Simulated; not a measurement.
Program: an electronic-structure code. Geometries: PBE0-D4/def2-TZVP. ΔE: electronic, gas phase. CCSD(T)/CBS adds triple-zeta CCSD(T) − MP2 to the extrapolated MP2 energy (def2 sets, frozen cores). This one scheme is used for every species. DFT in def2-TZVPP. Each species was taken in one conformer, which may not be the lowest.

Consider the ligand exchange at a B–C bond: `BCB(O)F` + CH₃OH → `COB(O)F` + `BC`.

`BCB(O)F`:

Z-matrix (Å, degrees):
```
C
B 1 1.583
B 1 1.544 2 106.5
H 1 1.090 2 108.6 3 123.6
H 1 1.097 2 105.6 3 -117.8
F 2 1.328 1 119.7 3 -109.3
O 2 1.352 1 124.5 3 70.0
H 3 1.200 1 119.9 2 -78.0
H 3 1.196 1 121.7 2 98.6
H 7 0.959 2 113.7 1 -1.4
```

CH₃OH:

```xyz
6

C    -0.233    0.259   -0.072
O     1.008   -0.408   -0.082
H    -0.100    1.192   -0.621
H    -0.566    0.508    0.944
H    -1.023   -0.318   -0.568
H     0.914   -1.232    0.399
```

`COB(O)F`:

Z-matrix (Å, degrees):
```
C
O 1 1.414
H 1 1.092 2 108.7
H 1 1.092 2 108.8 3 -118.3
H 1 1.091 2 111.8 3 120.8
B 2 1.344 1 122.2 3 -121.5
F 6 1.336 2 117.4 1 -180.0
O 6 1.361 2 122.7 1 0.0
H 8 0.959 6 112.6 2 180.0
```

`BC`:

Cartesian coordinates in Å:
```
B 0.197 0.303 0.801
C -0.086 -0.278 -0.606
H -0.294 -0.186 1.780
H 0.859 1.293 0.937
H -0.341 -1.339 -0.628
H -1.000 0.256 -0.922
H 0.666 -0.050 -1.362
```

```
  level  ΔE (eV)
ωB97M-V    -1.16
   PBE0    -1.13
```

(1) What does CCSD(T)/CBS give? (Best estimate.)

Largest T1 diagnostic among the species: 0.013.

Answers

(1) Computed: -1.15 eV. The listed levels differ from it by -0.01, 0.02 eV.

Leaving LDA and LC-ωPBE aside and taking each functional with its dispersion term where it has one, the values, not all of them listed here, spread over 0.22 eV, from BHLYP-D4 to revPBE-D4. LDA lies −0.06 eV from PBE without D4. In def2-TZVPP, CCSD(T) changes the Hartree–Fock value by +0.20 eV (the triples alone add +0.03 eV) and MP2 changes it by +0.20 eV. From PBE to PBE0 (25 % exact exchange), in def2-TZVPP and without D4, ΔE moves by −0.05 eV.

CCSD(T)/CBS has its own doubt, a few kJ/mol and more with outer-core shells, so smaller differences from it don't rank the levels.

Wall times of runs on species here (6 to 10 atoms): revPBE-D4/def2-TZVPP single point (4 runs), 1.1 to 3.9 s each; PBE-D4/def2-TZVPP single point (4 runs), 1.4 to 4.3 s each; BHLYP-D4/def2-TZVPP single point (4 runs), 1.3 to 4.8 s each; B97M-V/def2-TZVPP single point (4 runs), 3.1 to 16 s each; PBE0-D4/def2-TZVP relaxation (4 runs), 6 to 53 s each; PBE0-D4/def2-TZVP vibrational analysis (4 runs), 29 s to 2.7 min each. They ran on 2 threads of Intel Xeon Platinum 8581C (where recorded). Some hosts were shared, and the program was a development build.
